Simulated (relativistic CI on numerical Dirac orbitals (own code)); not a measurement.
# Radial parameters of Sg18+

Calculated at this level of theory: Dirac-Coulomb-Breit CI, KLI orbitals optimised for each configuration, model QED (radiative potential, 1s self-energy scaled to tabulated hydrogen-like ionisation energies), unscaled Slater integrals (own radial code, finite nucleus).

Slater integrals F^k, G^k are unscaled and averaged over j, outside the closed core [Kr] 4d10 4f14 5p6 5d10; ζ comes from projecting the Hamiltonian with its Breit term on Σ l·s of the shell.

- 5s2 5f8 6s2: F^2(5f,5f) = 139370, F^4(5f,5f) = 94145, F^6(5f,5f) = 70474, ζ(5f) = 10074 cm⁻¹; <r>(5f) = 0.7355, <r^2>(5f) = 0.6171 (bohr units).
- 5s2 5f10: F^2(5f,5f) = 138250, F^4(5f,5f) = 93344, F^6(5f,5f) = 69844, ζ(5f) = 9762 cm⁻¹; <r>(5f) = 0.7418, <r^2>(5f) = 0.6277 (bohr units).
- 5s2 5f9 6s: F^2(5f,5f) = 138800, F^4(5f,5f) = 93735, F^6(5f,5f) = 70151, ζ(5f) = 9917.6, G^3(5f,6s) = 57243 cm⁻¹; <r>(5f) = 0.7387, <r^2>(5f) = 0.6225, <r>(6s) = 0.9587, <r^2>(6s) = 1.018 (bohr units).

Averages of the first 8 configurations, taken without configuration mixing, which lowers the lowest level and can move excited configurations by several eV; other configurations of the list can lie among them:

```json
{"Configuration": "5s2 5f8 6s2", "Parity": "even", "States": "3003", "Average energy above the lowest level (eV)": "17.2"}
{"Configuration": "5s2 5f10", "Parity": "even", "States": "1001", "Average energy above the lowest level (eV)": "87.1"}
{"Configuration": "5s2 5f9 6s", "Parity": "odd", "States": "4004", "Average energy above the lowest level (eV)": "51.1"}
{"Configuration": "5s2 5f7 6s2 7s", "Parity": "odd", "States": "6864", "Average energy above the lowest level (eV)": "161.8"}
{"Configuration": "5s2 5f9 7s", "Parity": "odd", "States": "4004", "Average energy above the lowest level (eV)": "226.7"}
{"Configuration": "5s2 5f6 6s2 7s2", "Parity": "even", "States": "3003", "Average energy above the lowest level (eV)": "315.1"}
{"Configuration": "5s2 5f8 7s2", "Parity": "even", "States": "3003", "Average energy above the lowest level (eV)": "374.6"}
{"Configuration": "5s 5f10 6s", "Parity": "even", "States": "4004", "Average energy above the lowest level (eV)": "641.3"}
```

Time and hardware: the run behind this took 2.4 s of wall time on one thread (processor not recorded).
